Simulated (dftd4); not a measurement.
CH₅AsGa (SMILES [CH3][Ga+][AsH2]), charge +1, singlet, at a GFN2-xTB geometry (such geometries of metal compounds can be far from the true shape).

The dftd4 input:
```
$ dftd4 mol.xyz --func wb97x --charge 1 --json dftd4.json --noedisp --property

# file mol.xyz
8

Ga    -0.26480194     0.69918643    -0.52061264
C     -0.83543884     2.30076768    -1.71543877
H     -1.70711157     2.79755934    -1.27679112
H     -1.09230900     1.94070960    -2.71727407
H     -0.01152453     3.01875020    -1.79098556
As     0.51746235    -1.22006838     0.91834543
H     -0.39845149    -2.08947204     0.08418954
H     -0.64536779    -0.88467631     1.82708655
```

### Question
What does this run give for the partial charges in atom order, dispersion energy?

### Answer

- partial charges in atom order = Ga1 0.38, C2 -0.22, H3 0.16, H4 0.16, H5 0.16, As6 0.14, H7 0.11, H8 0.11
- dispersion energy = -10.77 kcal/mol
